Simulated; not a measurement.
Two isomers of C2H2BF: A = `BC#CF`, B = `C#CBF`.

Gas-phase electronic energies from the program, PBE0-D4/def2-TZVP geometries. CCSD(T)/CBS is the MP2 limit (def2-TZVPP, def2-QZVPP) plus CCSD(T) − MP2 in def2-TZVPP, frozen cores. Functionals use def2-TZVPP. B3LYP here is the variant with VWN-RPA as its local correlation; programs differ in this.

Problem. Which isomer does CCSD(T)/CBS put lower? Give the gap. (Estimate.)

Solution. Computed: B, by 277.2 kJ/mol.

Problem. Give E(B) − E(A) in kJ/mol with B3LYP, MP2/def2-TZVPP, CCSD(T)/def2-SVP, B3LYP-D4, ωB97M-V, B2PLYP, CCSD/def2-TZVPP. (Estimate.)

Solution. The program gave: B3LYP -262.6, MP2/def2-TZVPP -280.7, CCSD(T)/def2-SVP -273.4, B3LYP-D4 -262.9, ωB97M-V -267.3, B2PLYP -271.0, CCSD/def2-TZVPP -276.0. None reverses the order clearly.

Problem. Does the order hold for the free energy at 298.15 K (harmonic terms from PBE0-D4)? (An estimate is asked.)

Solution. Computed: Yes: G(B) − G(A) = -273.9 kJ/mol.

Largest T1 diagnostic: 0.015.

From PBE to PBE0 (25 % exact exchange), in def2-TZVPP and without D4, E(B) − E(A) moves by −7.0 kJ/mol. At CCSD(T), def2-SVP lies +3.8 kJ/mol from the extrapolated value and def2-TZVPP +2.2 kJ/mol.

Wall-clock times of runs on species here (6 atoms): CCSD(T)/def2-SVP single point (2 runs), 1.1 s each; PBE0-D4/def2-TZVP vibrational analysis (2 runs), 37 to 44 s each. They ran on 2 threads of Arm Neoverse V1 (where recorded). Some hosts were shared, and the program was a development build.
